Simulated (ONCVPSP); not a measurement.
Plane-wave convergence, ONCV potential for technetium (Tc)

```json
{
 "Element": "technetium",
 "Generator": "ONCVPSP 4.0.1",
 "Type": "optimised norm-conserving Vanderbilt (ONCV)",
 "Functional": "PBE",
 "Relativity": "scalar-relativistic",
 "Frozen core": "[Kr]",
 "Valence charge": "7",
 "Reference configuration": "4d5 5s2",
 "Partial waves": "5s: rc 2.60 bohr, ncon 3, nbas 7, qcut 2 1/bohr, 2 projectors, debl 2.6 Ha; p scattering state at 0.03 Ha: rc 2.50 bohr, ncon 4, nbas 8, qcut 3.6 1/bohr, 3 projectors, debl 2.4 Ha; 4d: rc 1.45 bohr, ncon 3, nbas 7, qcut 6.6 1/bohr, 2 projectors, debl 1.3 Ha",
 "Local potential": "polynomial inside 1.05 bohr (lpopt 5, dvloc0 0 Ha)",
 "Core correction": "Teter function, fcfact 3.25, rcfact 1.75"
}
```

In the p channel the program set the typed energies aside and used 0.050, 2.450, 4.850 Ha.

For each optimised wave give the share of its norm inside rc, the residual kinetic energy above qcut (Ha) and the cutoffs (Ha) for errors of 10, 1, 0.1 and 0.01 mHa per electron.

```
         wave  norm inside rc  residual KE  10 mHa  1 mHa  0.1 mHa  0.01 mHa
           5s           0.310      4.6e-03     1.5    5.8     19.7      38.0
s projector 2           0.178      2.7e-01    12.3   25.8     37.4      65.6
p projector 1           0.206      4.6e-04     1.0    4.3     27.1      34.5
p projector 2           0.163      5.6e-02    32.3   43.0     55.5      81.8
p projector 3           0.160      2.9e-01    24.2   50.6     58.2      75.3
           4d           0.436      5.4e-04    15.8   20.5     52.6     111.9
d projector 2           0.160      6.8e-04    16.1   21.0     32.3      63.8
```

The occupied waves need 20 Ha and 53 Ha for 1 and 0.1 mHa. Note: ghosts flagged at negative energy: s at -121.4 eV; GHOST(+) flagged for p at 78.3 eV, s at 84.2 eV, p at 586.5 eV. A true bound ghost makes a file unfit for plane-wave use. 1 of 4 tests not solved or not reliable.

The ONCVPSP run behind this took 3.7 s of wall time on one thread (processor not recorded).
